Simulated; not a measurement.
Reactions of `C[SiH](F)CN`.

Computed with an electronic-structure code on PBE0-D4/def2-TZVP structures; ΔE is electronic, products minus reactants. CCSD(T)/CBS is the MP2 limit (def2-TZVPP, def2-QZVPP) plus CCSD(T) − MP2 in def2-TZVPP, frozen cores. This one scheme is used for every species. Triplets are unrestricted, without spin–orbit coupling. For Se outer-core shells are correlated without core-valence functions, which leaves a few kJ/mol of doubt a bond. Scalar relativity is left out up to krypton. One conformer a species, not always the lowest.

Order these by ΔE at CCSD(T)/CBS, lowest first. (Estimate.)
A. `C[SiH](F)CN` → `NCC[SiH2]F`
B. `C[SiH](F)CN` → `CN([SiH3])CF`
C. `C[SiH](F)CN` + NH₃ → `NC[SiH](N)F` + CH₄
D. `C[SiH](F)CN` + NH₃ → `C[SiH](N)CN` + H–F
E. `C[SiH](F)CN` + H₂O → `C[SiH](F)CO` + NH₃
F. `C[SiH](F)CN` → `[CH2]` (triplet) + `NC[SiH2]F`
G. `C[SiH](F)CN` + `OCS` → `NCSCO` + `C[SiH2]F`
H. `C[SiH](F)CN` + `N[SiH](F)[SeH]` → `C[SiH](F)[SeH]` + `NC[SiH](N)F`

C (-0.75 eV), H (-0.11 eV), G (+0.14 eV), E (+0.25 eV), A (+0.40 eV), D (+0.93 eV), B (+2.15 eV), F (+5.05 eV).

Largest T1 diagnostic: 0.011, for `[CH2]` (triplet).

Wall-clock times of runs on species here: CCSD(T)/def2-TZVPP single point (17 runs), 0.25 s to 16 min each. They ran on 2 to 4 threads of various AMD EPYC, Arm Neoverse and Intel Xeon processors (where recorded), plus one NVIDIA H100 GPU for one of the runs. Some shared hosts and GPUs; development build.
